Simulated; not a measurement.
## Two structures, one formula

The two ends of one reaction step of CH$_{7}$NSSi, singlet (PBE0-D4/def2-TZVP).

A:

| atom | x (Å) | y (Å) | z (Å) |
| --- | --- | --- | --- |
| Si1 | 0.0548 | -1.0853 | -0.5063 |
| S2 | 1.6861 | -2.3304 | 0.0781 |
| N3 | 0.3370 | 0.5248 | -0.0126 |
| C4 | -0.6979 | 1.5100 | 0.2163 |
| H5 | 1.2530 | 0.9155 | -0.1676 |
| H6 | -1.2420 | -1.4718 | 0.1077 |
| H7 | -0.0137 | -1.3481 | -1.9720 |
| H8 | 1.5919 | -2.0234 | 1.3832 |
| H9 | -1.6286 | 1.0043 | 0.4842 |
| H10 | -0.9049 | 2.1358 | -0.6605 |
| H11 | -0.4357 | 2.1687 | 1.0495 |

B:

```tsv
atom	x (Å)	y (Å)	z (Å)
Si1	-0.3884	-0.8635	-0.9058
S2	1.7958	-1.9007	0.5062
N3	-0.3556	0.7096	-0.7180
C4	-0.8588	1.6391	0.2376
H5	2.4699	-0.8169	0.0876
H6	-1.2554	-1.8550	-0.1954
H7	0.1999	-1.4272	-2.1386
H8	1.3745	-1.2768	1.6179
H9	-1.5455	1.2176	0.9883
H10	-1.3975	2.4510	-0.2672
H11	-0.0391	2.1227	0.7874
```

Program: an electronic-structure code. Basis: def2-TZVPP. Cores are frozen in the correlated methods. B3LYP uses VWN-RPA correlation.

Problem. Which structure is lower at CCSD(T), and by how much? (An estimate is asked for; the value comes from the calculation.)

Solution. Computed: A, by 63.40 kcal/mol (electronic energy, against the other). By their contacts, A is CH₇NSSi ([CH3][NH][SiH2][SH]) and B is a complex of CH₅NSi ([CH3][N][SiH2]) + H₂S.

All methods give the same order:

```json
{"method": "SPW92", "E(B) − E(A) (kcal/mol)": "61.54"}
{"method": "PBE-D4", "E(B) − E(A) (kcal/mol)": "58.24"}
{"method": "BLYP-D4", "E(B) − E(A) (kcal/mol)": "55.08"}
{"method": "r2SCAN-D4", "E(B) − E(A) (kcal/mol)": "62.32"}
{"method": "B97M-V", "E(B) − E(A) (kcal/mol)": "63.17"}
{"method": "PBE0-D4", "E(B) − E(A) (kcal/mol)": "64.11"}
{"method": "B3LYP-D4", "E(B) − E(A) (kcal/mol)": "60.40"}
{"method": "r2SCAN0-D4", "E(B) − E(A) (kcal/mol)": "66.31"}
{"method": "BHLYP-D4", "E(B) − E(A) (kcal/mol)": "66.62"}
{"method": "CAM-B3LYP-D4", "E(B) − E(A) (kcal/mol)": "63.89"}
{"method": "wB97X-V", "E(B) − E(A) (kcal/mol)": "65.98"}
{"method": "wB97M-V", "E(B) − E(A) (kcal/mol)": "64.05"}
{"method": "B2PLYP", "E(B) − E(A) (kcal/mol)": "61.82"}
{"method": "PBE-QIDH", "E(B) − E(A) (kcal/mol)": "66.95"}
{"method": "RPA on PBE", "E(B) − E(A) (kcal/mol)": "60.76"}
{"method": "HF", "E(B) − E(A) (kcal/mol)": "71.30"}
{"method": "MP2", "E(B) − E(A) (kcal/mol)": "63.63"}
{"method": "CCSD", "E(B) − E(A) (kcal/mol)": "65.31"}
{"method": "CCSD(T)", "E(B) − E(A) (kcal/mol)": "63.40"}
```

The T1 diagnostic stays at or below 0.016.

Labels in which every atom is bracketed show which atoms are joined, not bond orders.

For scale, one of the runs: CCSD(T)/def2-TZVPP, 244 basis functions, launched by `dft run in.yaml --threads 4 --pin off --events-out ev --progress --plain --max-ram 9574MiB`. Time: 92 s of wall clock on 4 CPU threads of an Arm Neoverse V2; the host was shared. Peak host memory: 4.6 GiB.
